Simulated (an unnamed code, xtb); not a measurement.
One start relaxed at several levels (xtb for GFN2-xTB, else the unnamed code in def2-TZVP; the unnamed code runs restricted): TiH2(CH3)2, start shape: square planar, trans C/H, C/H.

```xyz
11

Ti    -0.7773     0.7041    -0.3206
H     -0.8769     2.0924    -1.5948
H     -2.5692     1.0292     0.1737
C     -0.6543    -1.0111     1.2538
H     -0.9526    -1.9519     0.7911
H      0.3686    -1.0956     1.6207
H     -1.3214    -0.7890     2.0868
C      1.4366     0.3024    -0.9312
H      2.0997     0.9128    -0.3181
H      1.6704    -0.7514    -0.7799
H      1.5765     0.5579    -1.9816
```
Charge 0, spin multiplicity 1.

Bonds are judged by distance (1.2 times the sum of covalent radii, 1.32 for bridging hydrogen, 1.5 where pieces are held stiffly; atoms across a flat four-ring of two O, N, S or halogen bridges, and doubly bridged s-block atoms, are not joined).

```csv
level,first stationary point,lowering from it (kcal/mol),final structure,point group,C–Ti bonds (Å),C–H bonds (Å),Ti–H bonds (Å),lowest mode (cm⁻¹),"rough cost (core-s, shared machine)"
GFN2-xTB,minimum,0.0,"same bonds, four-coordinate with largest angles of 123° and 108°",C2v,2.109,1.101 to 1.107,1.686,82,-
PBE,minimum,0.0,"same bonds, tetrahedral",C2v,2.046,1.100 to 1.106,1.729,94,200
PBE0,minimum,0.0,"same bonds, tetrahedral",C2v,2.035,1.093 to 1.098,1.713,80,300
```
